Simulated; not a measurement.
Task: Successive ionisation energies (eV) of one element, from differences of total energies of ions in their ground configurations, starting at charge 0: 9.753, 18.049, 27.083, 36.715, 52.445, 64.007, 90.594, 104.12, 153.19, 174.00, 195.37, 217.29, 239.73, 262.65, 292.28, 316.58, 341.33, 366.50, 474.16, 502.01, 530.16, 558.60. Calculated with a radial shooting solver on a logarithmic mesh with Libxc functionals: Dirac Kohn-Sham, exchange-only PBE, spin-unpolarised, spherical densities, finite nucleus; open shells fill j = l - 1/2 first; Fermi nuclear charge, rms radius 5.6915 fm. Which element is it?

Result: Radon (Z = 86). The first species listed is Rn in [Rn], the last Rn21+ in [Kr] 4d10 4f14 5s2 5p3.

Timing: 23 timed runs behind this took 0.12 to 0.17 s of wall time each (median 0.14 s), on one thread (processor not recorded).
